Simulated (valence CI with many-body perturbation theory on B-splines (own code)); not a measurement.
**E1 transitions of Pa78+**

Calculated by configuration interaction combined with many-body perturbation theory (CI+MBPT): three valence electrons over a frozen Dirac-Fock core [Ne], a basis of 11 s, 11 p, 10 d, 8 f, 5 g, 2 h functions for each j, with the one-electron correlation potential Σ1 (screened to all orders), the two-electron term Σ2, the three-electron term Σ3, Breit, model QED; selected single and double excitations, second order for the rest, scaled by the run's own slope (own B-spline code, finite nucleus).

The last digits are not significant, and no measured levels were compared; by estimate large intervals hold to a few tenths of a per cent, small ones and those within an open d or f shell to about a per cent.

Lines 51 to 100 of 579 in falling wavelength, among levels below 405.68 Ry, chosen from the strongest by gf and those to the six lowest levels. Wavelengths and rates use the calculated energies. Electric multipoles are in the length gauge, E1 and E2 with the static RPA response of the core. Weak lines are less certain than strong ones. Lines between different terms over intervals too small for the method are left out, as are lines whose strength nearly cancels. The highest levels of a list are the least certain.

Levels are named by their leading jj configuration (3d3/2^4 stands for four electrons in 3d with j = 3/2), which in mixed levels can hold well under half, so a name can repeat and another be missing. Letters in brackets count levels of one name in rising energy.

```tsv
λ vac (nm)	Upper	Lower	A (s⁻¹)	log gf	Branch %
3.820	(3s 3p1/2 3d3/2) J=3/2 [b]	(3s 3p1/2 3p3/2) J=5/2	1.53e+10	-1.87	0.1
3.707	(3s 3p1/2 3d3/2) J=1/2	(3s 3p1/2 3p3/2) J=3/2 [a]	9.21e+09	-2.42	0.1
3.551	(3s 3p1/2 3d3/2) J=3/2 [b]	(3s 3p1/2 3p3/2) J=3/2 [a]	8.98e+08	-3.17	0.0
2.819	(3p3/2 3d5/2^2) J=5/2 [a]	(3p3/2^2 3d5/2) J=3/2	1.91e+11	-0.86	1.4
2.720	(3s 3p3/2 3d5/2) J=3/2 [a]	(3s 3p3/2^2) J=3/2	2.49e+11	-0.96	8.6
2.699	(3d5/2^3) J=3/2	(3p3/2 3d5/2^2) J=3/2 [b]	4.61e+11	-0.70	18.1
2.696	(3d5/2^3) J=9/2	(3p3/2 3d5/2^2) J=7/2 [b]	1.01e+12	0.04	46.6
2.695	(3p1/2 3d5/2^2) J=9/2	(3s 3d3/2 3d5/2) J=7/2 [a]	1.72e+11	-0.73	13.7
2.693	(3s 3d5/2^2) J=5/2	(3s 3p3/2 3d5/2) J=3/2 [b]	1.97e+11	-0.89	9.8
2.690	(3p1/2 3d3/2 3d5/2) J=7/2 [b]	(3s 3d3/2^2) J=5/2	1.01e+11	-1.06	0.7
2.674	(3s 3p1/2 3d5/2) J=5/2 [a]	(3s 3p1/2 3p3/2) J=3/2 [b]	2.00e+09	-2.89	0.3
2.670	(3d3/2 3d5/2^2) J=7/2 [a]	(3p3/2 3d3/2 3d5/2) J=5/2 [c]	3.91e+11	-0.48	3.3
2.665	(3s 3d5/2^2) J=9/2	(3s 3p3/2 3d5/2) J=7/2 [b]	2.17e+11	-0.64	12.5
2.653	(3d3/2 3d5/2^2) J=5/2 [a]	(3p3/2 3d3/2 3d5/2) J=3/2 [c]	1.40e+11	-1.05	1.1
2.646	(3s 3d5/2^2) J=7/2	(3s 3p3/2 3d5/2) J=5/2 [b]	9.68e+11	-0.09	43.0
2.627	(3d3/2 3d5/2^2) J=9/2	(3p3/2 3d3/2 3d5/2) J=7/2 [c]	8.18e+11	-0.07	7.3
2.622	(3d3/2 3d5/2^2) J=7/2 [b]	(3p3/2 3d3/2 3d5/2) J=5/2 [d]	4.29e+11	-0.45	3.8
2.621	(3p1/2 3d3/2 3d5/2) J=5/2 [b]	(3s 3d3/2^2) J=3/2	1.41e+11	-1.06	1.0
2.618	(3d5/2^3) J=5/2	(3p3/2 3d5/2^2) J=3/2 [b]	7.83e+11	-0.32	29.4
2.605	(3d3/2 3d5/2^2) J=11/2	(3p3/2 3d3/2 3d5/2) J=9/2 [b]	1.04e+12	0.10	10.2
2.604	(3p3/2 3d5/2^2) J=11/2	(3p3/2^2 3d5/2) J=9/2	4.33e+11	-0.28	3.5
2.604	(3s 3d5/2^2) J=3/2	(3s 3p3/2 3d5/2) J=5/2 [b]	2.35e+11	-1.02	9.3
2.602	(3s 3d3/2 3d5/2) J=3/2 [b]	(3s 3p3/2 3d3/2) J=1/2 [c]	2.52e+11	-0.99	1.2
2.600	(3s 3d3/2 3d5/2) J=7/2 [b]	(3s 3p3/2 3d3/2) J=5/2 [b]	6.24e+11	-0.30	3.9
2.598	(3d5/2^3) J=3/2	(3p3/2 3d5/2^2) J=3/2 [a]	3.68e+11	-0.83	14.5
2.598	(3s 3d3/2 3d5/2) J=5/2 [b]	(3s 3p3/2 3d3/2) J=5/2 [b]	2.17e+11	-0.88	1.0
2.597	(3d5/2^3) J=3/2	(3p3/2 3d5/2^2) J=5/2 [b]	2.46e+11	-1.00	9.7
2.591	(3s 3d5/2^2) J=3/2	(3s 3p3/2 3d5/2) J=3/2 [b]	3.90e+11	-0.80	15.4
2.590	(3p1/2 3d3/2 3d5/2) J=7/2 [a]	(3p1/2 3p3/2 3d3/2) J=7/2	1.28e+11	-0.99	15.8
2.589	(3p1/2 3d5/2^2) J=7/2	(3p1/2 3p3/2 3d5/2) J=5/2 [b]	9.02e+11	-0.14	58.3
2.585	(3d3/2 3d5/2^2) J=5/2 [a]	(3p3/2 3d3/2 3d5/2) J=3/2 [b]	7.34e+11	-0.36	5.7
2.584	(3p1/2 3d5/2^2) J=5/2	(3p1/2 3p3/2 3d5/2) J=3/2 [b]	2.62e+11	-0.80	17.1
2.580	(3p3/2 3d5/2^2) J=7/2 [b]	(3p3/2^2 3d5/2) J=5/2 [b]	1.55e+12	0.09	10.3
2.573	(3d3/2 3d5/2^2) J=5/2 [b]	(3p3/2 3d3/2 3d5/2) J=3/2 [c]	4.16e+11	-0.61	3.6
2.572	(3p1/2 3d5/2^2) J=3/2	(3p1/2 3p3/2 3d5/2) J=1/2	2.67e+11	-0.98	15.6
2.572	(3p3/2 3d3/2 3d5/2) J=7/2 [b]	(3p3/2^2 3d3/2) J=7/2	3.84e+11	-0.52	1.7
2.560	(3d3/2^2 3d5/2) J=5/2 [a]	(3p3/2 3d3/2^2) J=5/2	2.44e+11	-0.84	1.1
2.559	(3s 3p1/2 3d5/2) J=3/2	(3s 3p1/2 3p3/2) J=1/2	5.81e+11	-0.64	34.9
2.558	(3d3/2 3d5/2^2) J=5/2 [a]	(3p3/2 3d3/2 3d5/2) J=5/2 [c]	2.07e+11	-0.91	1.6
2.555	(3p1/2 3p3/2 3d5/2) J=3/2 [a]	(3p1/2 3p3/2^2) J=3/2	3.63e+11	-0.85	3.9
2.549	(3s 3p1/2 3d5/2) J=5/2 [a]	(3s 3p1/2 3p3/2) J=5/2	2.35e+10	-1.86	3.0
2.546	(3p3/2 3d3/2 3d5/2) J=3/2 [a]	(3p3/2^2 3d3/2) J=3/2 [a]	2.72e+11	-0.98	1.1
2.544	(3d3/2 3d5/2^2) J=9/2	(3p3/2 3d3/2 3d5/2) J=7/2 [b]	9.30e+10	-1.04	0.8
2.544	(3p3/2 3d3/2 3d5/2) J=5/2 [b]	(3p3/2^2 3d3/2) J=3/2 [a]	4.48e+11	-0.58	1.9
2.541	(3s 3d3/2 3d5/2) J=1/2	(3s 3p3/2 3d3/2) J=1/2 [c]	6.65e+11	-0.89	2.8
2.538	(3d3/2 3d5/2^2) J=7/2 [a]	(3p3/2 3d3/2 3d5/2) J=5/2 [b]	2.77e+11	-0.67	2.3
2.531	(3p3/2 3d5/2^2) J=5/2 [b]	(3p3/2^2 3d5/2) J=3/2	4.99e+11	-0.54	3.2
2.531	(3p3/2 3d3/2 3d5/2) J=3/2 [c]	(3p3/2^2 3d3/2) J=3/2 [b]	5.26e+11	-0.69	2.1
2.524	(3s 3d3/2 3d5/2) J=5/2 [b]	(3s 3p3/2 3d3/2) J=3/2 [b]	4.12e+11	-0.63	1.9
2.521	(3d5/2^3) J=5/2	(3p3/2 3d5/2^2) J=5/2 [b]	9.38e+11	-0.27	35.2
```

How does gf follow from A for the line at 2.720 nm?

gf = 1.4992 × (2J+1)_upper × A / σ², with σ = 3676416 cm⁻¹ and 2J+1 = 4: gf = 0.111.

Time and hardware: the run behind this took 64 s on one thread of Arm Neoverse V1. The host was shared, so the time is rough.
